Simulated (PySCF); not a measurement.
NICS in rings of unrelated molecules.

NICS = −σ at a ghost point: NICS(0) at the centroid of the ring atoms, NICS(1) 1 Å to either side along the normal of their mean plane, zz for the tensor component along that normal. Level: GIAO PBE0/pcSseg-1 (PySCF, non-relativistic, gas phase) on the GFN2-xTB geometries, one conformer each. Atom numbers follow the mapped SMILES.

Question: Order these rings by mean NICS(1)zz, lowest (most negative) first (ppm).
A. ring C1–C2–C3–C4–C10–C11 in `[cH:1]1[cH:2][cH:3][c:4](-[c:5]2[p:6][p:7][cH:8][p-:9]2)[cH:10][cH:11]1` (charge -1)
B. ring C2–C3–C4–N5–C6 in `[F:1][c:2]1[cH:3][cH:4][nH:5][cH:6]1`
C. ring N3–N4–C5–C6–N11 in `[CH2:1]=[CH:2][n:3]1[n:4][cH:5][c:6]([C:7]([F:8])([F:9])[F:10])[n:11]1`
D. ring Si4–C6–C7–C8–O9 in `[CH3:1][C:2]#[C:3][Si@@:4]1([F:5])[CH2:6][CH2:7][CH2:8][O:9]1`
E. ring Si4–C5–C6–C7–C8 in `[CH3:1][CH2:2][O:3][Si@H:4]1[CH:5]=[CH:6][CH:7]=[C:8]1[F:9]`
F. ring C3–C6–O7–Si8–O9 in `[CH3:1][CH2:2][C@@:3]1([O:4][SiH3:5])[CH2:6][O:7][SiH2:8][O:9]1`
G. ring C3–N4–N5–C6–O11 in `[CH3:1][O:2][c:3]1[n:4][n:5][c:6]([C:7]([F:8])([F:9])[F:10])[o:11]1`

Answer: C (-31.2), B (-29.0), G (-22.4), A (-20.6), F (-4.4), D (-3.4), E (8.8).

```
                     SMILES                                                       ring  NICS(0)  NICS(1)  NICS(1)zz  HOMA  rms pucker (Å)  ring atoms with four or more neighbours
       C=Cn1ncc(C(F)(F)F)n1        5-membered ring with 3 N; formal bonds all aromatic    -12.7    -12.9      -31.2  0.98            0.00                                        0
                Fc1cc[nH]c1          5-membered ring with N; formal bonds all aromatic    -16.2    -10.9      -29.0  0.92            0.00                                        0
        COc1nnc(C(F)(F)F)o1  5-membered ring with 2 N and O; formal bonds all aromatic     -9.2     -9.1      -22.4  0.42            0.00                                        0
      c1ccc(-c2ppc[p-]2)cc1           6-membered carbocycle; formal bonds all aromatic     -5.7     -8.6      -20.6  0.98            0.00                                        0
CC[C@@]1(O[SiH3])CO[SiH2]O1   5-membered ring with 2 O and Si; formal bonds all single     -6.9     -2.4       -4.4     –            0.07                                        3
        CC#C[Si@@]1(F)CCCO1     5-membered ring with O and Si; formal bonds all single     -6.0     -3.4       -3.4     –            0.15                                        4
         CCO[Si@H]1C=CC=C1F   5-membered ring with Si; formal bonds 2 double, 3 single      2.6      0.5        8.8     –            0.02                                        1
```

NICS(0) gives another order. The isotropic NICS(1) gives another order. Over the 4 rings with a HOMA value its correlation coefficient with NICS(1)zz is -0.41. HOMA uses Krygowski's 1993 parameters; it is left out where a ring has a four-coordinate atom, a triple bond, no multiple bond or a kind of bond without parameters. NICS(1) and NICS(1)zz are means over the two faces.

Cost: 7 timed runs behind this (PBE0/pcSseg-1 NMR shielding; inputs of 10 to 21 atoms) took 9.6 s to 2.6 min of wall time each (median 96 s), on one thread of Arm Neoverse V1 or Intel Xeon at 2.5 GHz (where recorded). Some machines were shared, so the times are rough.
